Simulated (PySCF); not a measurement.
Cl2H3InOS, neutral, multiplicity 1. Atoms are numbered in the order given.

```xyz
8

In     0.1361     0.2980     0.0225
Cl     1.5845     0.2818    -1.8370
Cl     0.9035    -0.5954     2.0753
O     -1.4184     1.5937     0.0913
H     -1.1754     2.5296     0.0997
S     -1.9887    -1.4119    -0.4168
H     -2.0070    -1.7392     0.8981
H     -2.6168    -0.2184    -0.2157
```

Coordinates come from a B3LYP-D3(BJ)/def2-SVP optimisation. The structure was generated by enumeration; whether it is a known compound was not checked. The def2 effective core potentials stand for the cores of In; spin–orbit coupling is left out. Other conformers were not sampled.

Calculation: C-PCM-ωB97X/def2-SVP run with PySCF.

The values are the electrostatic part of the solvation free energy, E(continuum) − E(gas) at the gas-phase geometry, in a cavity of scaled van der Waals radii (PySCF's table); cavitation and dispersion terms are not included. A continuum can't describe solvent molecules that bind to the metal. In vacuum the orbital gap is 11.04 eV. The dipole moment in vacuum is 3.35 D.

**Question.** Estimate the values in water (ε = 78.36), acetone (ε = 20.49), tetrahydrofuran (ε = 7.43). (An estimate is asked for; the answer gives what the named calculation found.)

**Answer.** 
| solvent | ε | ΔG(elec) (kcal/mol) | dipole (D) | gap (eV) |
|---|---|---|---|---|
| water | 78.36 | -11.8 | 4.12 | 11.04 |
| acetone | 20.49 | -11.3 | 4.08 | 11.05 |
| tetrahydrofuran | 7.43 | -10.2 | 4.00 | 11.05 |
